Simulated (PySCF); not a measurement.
## How methods differ on the excitation energy of Am

Am [Rn] 5f7 7s2 (8S) → Am [Rn] 5f7 6d2 (10F), as a difference of total energies. All numbers are calculated (PySCF 2.14, scalar relativity by spin-free X2C-1e, in cc-pVDZ-X2C (9s8p6d4f1g, 100 functions)). Correlated levels: valence: [Xe] 4f14 5d10 frozen. The calculations carry no spin-orbit coupling.

| method | excitation energy (cm⁻¹) |
| --- | --- |
| UHF | 30081 |
| MP2 (valence) | 36560 |
| SCS-MP2 (valence) | 38577 |
| CCSD (valence) | 36639 |
| CCSD(T) (valence) | 37449 |

A first-order spin-orbit estimate (lowest level to lowest level, LS coupling) adds -0.308 eV.
